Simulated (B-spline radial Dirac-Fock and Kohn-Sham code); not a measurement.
## Th⁴⁵⁺: eigenvalues, ΔSCF and the reference

System: Th⁴⁵⁺, configuration [Kr] 4d9.

The density-functional columns are spherical, spin-unpolarised Dirac-Kohn-Sham results without Breit or QED terms: −ε is minus the orbital energy of the initial state and ΔSCF the difference of two total energies. The reference in the last column comes from Dirac-Fock (average of configuration) total-energy differences with a finite nucleus, the Breit interaction including its frequency dependence, and self-energy and vacuum-polarisation corrections. All numbers are from an atomic code on a B-spline grid, in eV; a selection of levels is shown. For the 1s level of heavy atoms much of the gap between ΔSCF and the reference is the Breit and QED part, -682.7 eV here; for other levels the error of the functional can be larger.

```
     level    LDA −ε  LDA ΔSCF  Dirac-Fock
    K (1s)  111639.1  112412.3    111735.3
   L1 (2s)   22359.7   22531.7     22571.7
L2 (2p1/2)   21643.7   21859.8     21786.3
L3 (2p3/2)   18215.0   18391.2     18394.3
   M1 (3s)    7114.6    7183.9      7245.5
M2 (3p1/2)    6789.7    6863.2      6896.0
M3 (3p3/2)    5991.3    6057.5      6096.6
M4 (3d3/2)    5470.4    5546.6      5550.0
   N1 (4s)    3097.5    3134.0      3163.4
N2 (4p1/2)    2952.5    2989.4      3004.1
N3 (4p3/2)    2704.4    2738.6      2756.8
 N4,5 (4d)    2445.3    2480.2      2478.0
```

Values without a named source are computed, but for edge energies of neutral atoms, which are taken from tables.
